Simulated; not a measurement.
Db, 105 electrons, occupied as [Rn] 5f14 6d3 7s2 (the NIST ground configuration).

Calculated with a radial shooting solver on a logarithmic mesh with Libxc functionals: scalar-relativistic Kohn-Sham, PBE, spin-polarised, spherical densities, finite nucleus; open shells are filled with parallel spins first (spin-orbit coupling, left out, can overturn this in heavy ions); Fermi nuclear charge, rms radius 5.96 fm (estimated from 0.836 A^(1/3) + 0.57 fm); hard spherical wall at 2 bohr.

Energy parts (eV):
| part | energy |
|---|---|
| total | -1072817.10 |
| kinetic | 1353566.37 |
| electron-nucleus | -2808072.29 |
| Hartree | 398258.41 |
| exchange-correlation | -16569.60 |

Orbitals (lengths in bohr, moments of r in powers of bohr; <r^-3> diverges for s and p1/2; r(max) is where P^2 peaks):
orbital  occ.  eigenvalue (eV)  <r^-3>    r(max)      <r^2>       <r^4>
1s up       1        -161540.6       -  0.006214  0.0001756   9.317e-08
1s down     1        -161540.6       -  0.006214  0.0001756   9.317e-08
2s up       1        -31813.56       -   0.03880   0.002575  0.00001185
2s down     1        -31813.28       -   0.03880   0.002575  0.00001185
2p up       3        -24917.21   85350   0.03476   0.002515  0.00001276
2p down     3        -24916.96   85350   0.03476   0.002515  0.00001276
3s up       1        -8301.535       -    0.1112    0.01661   0.0004181
3s down     1        -8301.425       -    0.1112    0.01661   0.0004180
3p up       3        -6441.340   21840    0.1176    0.01901   0.0005659
3p down     3        -6441.224   21840    0.1176    0.01901   0.0005659
3d up       5        -5150.613    2101   0.09691    0.01607   0.0004482
3d down     5        -5150.413    2101   0.09691    0.01607   0.0004482
4s up       1        -2218.479       -    0.2464    0.07474    0.007959
4s down     1        -2218.248       -    0.2464    0.07474    0.007958
4p up       3        -1614.935    6139    0.2704    0.09137     0.01208
4p down     3        -1614.726    6138    0.2704    0.09136     0.01208
4d up       5        -1123.235   551.4    0.2729    0.09864     0.01476
4d down     5        -1122.985   551.4    0.2729    0.09862     0.01476
4f up       7        -642.1655   128.4    0.2318    0.09141     0.01427
4f down     7        -641.9184   128.4    0.2318    0.09139     0.01427
5s up       1        -475.5122       -    0.4971     0.2993      0.1249
5s down     1        -474.9041       -    0.4971     0.2994      0.1250
5p up       3        -280.4315    1630    0.5621     0.3959      0.2232
5p down     3        -279.9029    1628    0.5623     0.3960      0.2232
5d up       5        -109.8965   122.6    0.6250     0.5352      0.4284
5d down     5        -109.3932   122.6    0.6253     0.5340      0.4255
6s up       1         -21.7688       -     1.044      1.270       2.066
6s down     1         -20.1322       -     1.039      1.260       2.039
6p up       3          30.4778   372.5     1.223      1.540       2.919
6p down     3          32.7894   378.7     1.218      1.532       2.895
5f up       7          44.0592   17.07    0.7413     0.8899       1.190
5f down     7          45.0076   17.29    0.7401     0.8792       1.162
6d up       3          89.3104   40.39     1.367      1.718       3.616
6d down     0          91.9652   40.57     1.365      1.714       3.603
7s up       1         155.8907       -     1.562      1.755       4.115
7s down     1         157.8383       -     1.561      1.762       4.137
6f up       0         166.5468   15.05     1.488      1.664       3.760
6f down     0         168.9338   14.86     1.487      1.672       3.779
7p up       0         220.1782   632.4     1.616      1.704       4.030
7p down     0         221.8564   631.3     1.616      1.709       4.048
7d up       0         295.4192   73.21     1.656      1.643       3.880
7d down     0         297.0103   73.31     1.656      1.645       3.889

The highest occupied level is 7s down at 157.84 eV. The configuration is held as typed, so some empty levels lie below it. Spin moment in Bohr magnetons: 3.

The calculation behind this took 0.47 s of wall time on one thread (processor not recorded).
